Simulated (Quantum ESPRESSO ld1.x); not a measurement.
The numbers below are computed, except where a source is named.
Species: Tc XXXI. Configuration: [Ne] 3s2 3p1 (the NIST ground configuration). Code: ld1.x of Quantum ESPRESSO 7.5. Model: scalar-relativistic Kohn-Sham, LDA (Slater exchange, Perdew-Zunger correlation), spin-polarised, spherical densities, point nucleus; open shells are filled with parallel spins first.

Normalised radial functions P(r) = r R(r), r in bohr:

```
   r/bohr * 2s up, o 3p down (the largest magnitude, 2.75, reaches the edge; | marks zero, & curves that meet)
 0.003122                             o     *
 0.003492                             o     *
 0.003906                             o      *
 0.004334                             o      *
 0.004848                             o       *
 0.005422                             o       *
 0.006017                             o        *
  0.00673                             |o        *
 0.007527                             |o        *
 0.008352                             |o         *
 0.009342                             |o          *
  0.01045                             |o          *
  0.01159                             |o           *
  0.01297                             | o          *
  0.01451                             | o           *
   0.0161                             | o           *
    0.018                             |  o          *
  0.02014                             |  o         *
  0.02234                             |   o        *
  0.02499                             |   o       *
  0.02795                             |    o     *
  0.03102                             |     o  *
  0.03469                             |     o*
  0.03881                             |   *  o
   0.0434                             |*      o
  0.04816                           * |        o
  0.05387                       *     |         o
  0.06025                    *        |          o
  0.06686                *            |          o
  0.07478            *                |          o
  0.08364        *                    |          o
  0.09281      *                      |         o
   0.1038   *                         |        o
   0.1161  *                          |       o
   0.1288  *                          |    o
   0.1441   *                         | o
   0.1612     *                      o|
   0.1789       *                o    |
      0.2          *          o       |
   0.2238              *  o           |
   0.2483              o  *           |
   0.2777            o       *        |
   0.3106           o           *     |
   0.3447           o             *   |
   0.3855            o              * |
   0.4312              o             *|
   0.4823                 o          *|
   0.5352                   o         *
   0.5986                      o      *
   0.6695                         o   *
   0.7429                          o  *
   0.8309                            o*
   0.9294                            o*
    1.031                             &
    1.153                             &
```

2s up: eigenvalue -4486.8 eV, 1 radial node at r = 0.0454 bohr, <r> = 0.147 bohr, 90 % of the charge inside 0.227 bohr. 3p down (empty): eigenvalue -1649.1 eV, 1 radial node at r = 0.156 bohr, <r> = 0.349 bohr, 90 % of the charge inside 0.516 bohr.

The run behind this took 1.3 s (wall time) on one thread (processor not recorded).
